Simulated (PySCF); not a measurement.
H6Al2O2, singlet, geometry from GFN2-xTB (such geometries of metal compounds can be far from the true shape), atoms displaced at random by about 0.02 Å a coordinate; HF/STO-3G run with PySCF.

Here is a job for PySCF.
```python
from pyscf import gto, scf
from pyscf.geomopt import geometric_solver

mol = gto.M(
    atom='''
Al    1.39688092    0.17319047   -0.03890904
Al   -1.38313885   -0.18208006   -0.00860793
O    -0.13040760    1.20643767    0.00184848
H    -0.25867699    2.14614810    0.00207630
H     2.05650739    0.22598875    1.38088773
H     2.06632449    0.23418692   -1.33897067
O     0.16055732   -1.18120852   -0.00949850
H     0.26215155   -2.14905826   -0.02551538
H    -2.08721368   -0.19885910    1.35623333
H    -2.06961193   -0.23484309   -1.35159960
''',
    basis='sto-3g',
    verbose=3,
)

def method(m):
    mf = scf.RHF(m)
    return mf

conv, mol_eq = geometric_solver.kernel(method(mol), maxsteps=100, coordsys='cart')
print('optimisation converged:', conv)
print(mol_eq.tostring(format='xyz'))
mf = method(mol_eq)
mf.kernel()
```

It wrote (shortened):

```
Custom engine selected.
Bonds will be generated from interatomic distances less than 1.20 times sum of covalent radii
30 Cartesian coordinates being used
Internal coordinate system (atoms numbered from 1):
Cartesian-X 1
Cartesian-Y 1
Cartesian-Z 1
Cartesian-X 2
Cartesian-Y 2
Cartesian-Z 2
Cartesian-X 3
Cartesian-Y 3
Cartesian-Z 3
Cartesian-X 4
Cartesian-Y 4
Cartesian-Z 4
Cartesian-X 5
Cartesian-Y 5
Cartesian-Z 5
Cartesian-X 6
Cartesian-Y 6
Cartesian-Z 6
Cartesian-X 7
Cartesian-Y 7
Cartesian-Z 7
Cartesian-X 8
Cartesian-Y 8
Cartesian-Z 8
Cartesian-X 9
Cartesian-Y 9
Cartesian-Z 9
Cartesian-X 10
Cartesian-Y 10
Cartesian-Z 10
<class 'geometric.internal.CartesianX'> : 10
<class 'geometric.internal.CartesianY'> : 10
<class 'geometric.internal.CartesianZ'> : 10
> ===== Optimization Info: ====
> Job type: Energy minimization
> Maximum number of optimization cycles: 100
> Initial / maximum trust radius (Angstrom): 0.100 / 0.300
> Convergence Criteria:
> Will converge when all 5 criteria are reached:
>  |Delta-E| < 1.00e-06
>  RMS-Grad  < 3.00e-04
>  Max-Grad  < 4.50e-04
>  RMS-Disp  < 1.20e-03
>  Max-Disp  < 1.80e-03
> === End Optimization Info ===

Geometry optimization cycle 1
Cartesian coordinates (Angstrom)
 Atom        New coordinates             dX        dY        dZ
  Al   1.396881   0.173190  -0.038909    0.000000  0.000000  0.000000
  Al  -1.383139  -0.182080  -0.008608    0.000000  0.000000  0.000000
   O  -0.130408   1.206438   0.001848    0.000000  0.000000  0.000000
   H  -0.258677   2.146148   0.002076    0.000000  0.000000  0.000000
   H   2.056507   0.225989   1.380888    0.000000  0.000000  0.000000
   H   2.066324   0.234187  -1.338971    0.000000  0.000000  0.000000
   O   0.160557  -1.181209  -0.009498   -0.000000  0.000000  0.000000
   H   0.262152  -2.149058  -0.025515    0.000000  0.000000  0.000000
   H  -2.087214  -0.198859   1.356233    0.000000  0.000000  0.000000
   H  -2.069612  -0.234843  -1.351600    0.000000  0.000000  0.000000

WARN: Mole.unit (angstrom) is changed to Bohr

converged SCF energy = -629.399972710679
--------------- RHF_Scanner gradients ---------------
         x                y                z
0 Al     0.0273847581     0.0005278104    -0.0468800032
1 Al    -0.0259946367    -0.0168419702    -0.0119561928
2 O    -0.0069156905     0.0941271853     0.0043792029
3 H     0.0029822937    -0.0289751944     0.0001731073
4 H     0.0113674862    -0.0000001548     0.0392146801
[...]
converged SCF energy = -629.420142998162
Step    7 : Displace = 3.549e-03/5.679e-03 (rms/max) Trust = 6.531e-02 (+) Grad = 1.850e-03/2.950e-03 (rms/max) E (change) = -629.4201429982 (-7.864e-05) Quality = 1.607
converged SCF energy = -629.420271520142
Step    8 : Displace = 9.256e-03/1.555e-02 (rms/max) Trust = 9.237e-02 (+) Grad = 2.231e-03/3.086e-03 (rms/max) E (change) = -629.4202715201 (-1.285e-04) Quality = 1.301
converged SCF energy = -629.42032021337
Step    9 : Displace = 5.365e-03/9.345e-03 (rms/max) Trust = 1.306e-01 (+) Grad = 1.350e-03/2.274e-03 (rms/max) E (change) = -629.4203202134 (-4.869e-05) Quality = 1.330
converged SCF energy = -629.420339839074
Step   10 : Displace = 2.636e-03/4.608e-03 (rms/max) Trust = 1.847e-01 (+) Grad = 5.708e-04/7.955e-04 (rms/max) E (change) = -629.4203398391 (-1.963e-05) Quality = 1.317
converged SCF energy = -629.420348724296
Step   11 : Displace = 1.424e-03/2.213e-03 (rms/max) Trust = 2.613e-01 (+) Grad = 5.582e-04/9.460e-04 (rms/max) E (change) = -629.4203487243 (-8.885e-06) Quality = 1.402
converged SCF energy = -629.420353949676
Step   12 : Displace = 1.274e-03/1.905e-03 (rms/max) Trust = 3.000e-01 (+) Grad = 4.413e-04/6.827e-04 (rms/max) E (change) = -629.4203539497 (-5.225e-06) Quality = 1.308
converged SCF energy = -629.420355795557
Step   13 : Displace = 6.669e-04/9.219e-04 (rms/max) Trust = 3.000e-01 (=) Grad = 2.126e-04/3.025e-04 (rms/max) E (change) = -629.4203557956 (-1.846e-06) Quality = 1.337
[...]
 Atom        New coordinates             dX        dY        dZ
  Al   1.366039   0.161041   0.001928    0.000126 -0.000073 -0.000189
  Al  -1.363643  -0.153076  -0.004864    0.000297  0.000059 -0.000003
   O  -0.127012   1.118704  -0.010555    0.000342  0.000167  0.000009
   H  -0.237715   2.080695   0.006071   -0.000086 -0.000069  0.000436
   H   2.079283   0.244323   1.289494   -0.000048  0.000714 -0.000024
   H   2.091253   0.242637  -1.278751   -0.000106 -0.000568  0.000093
   O   0.129419  -1.110715   0.003086    0.000265 -0.000113  0.000075
   H   0.239854  -2.072348  -0.029233   -0.000207  0.000032 -0.000436
   H  -2.082748  -0.225956   1.279999   -0.000473 -0.000044 -0.000253
   H  -2.081357  -0.245403  -1.289231   -0.000109 -0.000105  0.000293
converged SCF energy = -629.420356785331
--------------- RHF_Scanner gradients ---------------
         x                y                z
0 Al    -0.0001181604     0.0000198583    -0.0000827002
1 Al     0.0000540777    -0.0000358815    -0.0000566729
2 O    -0.0000379960     0.0002244912     0.0000075270
3 H     0.0000009358     0.0000060255    -0.0001809186
4 H     0.0000837365    -0.0002336493    -0.0000521716
5 H    -0.0000056553     0.0002123441     0.0001986698
6 O     0.0000295498    -0.0001775043    -0.0000739858
7 H    -0.0000248456    -0.0000205265     0.0001812183
8 H     0.0000514447    -0.0000254312    -0.0000329813
9 H    -0.0000330872     0.0000302735     0.0000920153
----------------------------------------------
cycle 15: E = -629.420356785  dE = -9.89774e-07  norm(grad) = 0.000590588
Step   14 : Displace = 4.553e-04/7.149e-04 (rms/max) Trust = 3.000e-01 (=) Grad = 1.868e-04/2.908e-04 (rms/max) E (change) = -629.4203567853 (-9.898e-07) Quality = 1.508
Along Cartesian-Y 5 0.496
[...]
Converged! =D

optimisation converged: True
10
XYZ from PySCF
Al          1.36603925        0.16104121        0.00192827
Al         -1.36364340       -0.15307572       -0.00486446
O          -0.12701159        1.11870422       -0.01055498
H          -0.23771515        2.08069498        0.00607068
H           2.07928317        0.24432286        1.28949437
H           2.09125291        0.24263732       -1.27875057
O           0.12941856       -1.11071489        0.00308581
H           0.23985393       -2.07234812       -0.02923294
H          -2.08274818       -0.22595632        1.27999937
H          -2.08135689       -0.24540266       -1.28923083
converged SCF energy = -629.420356785331
```
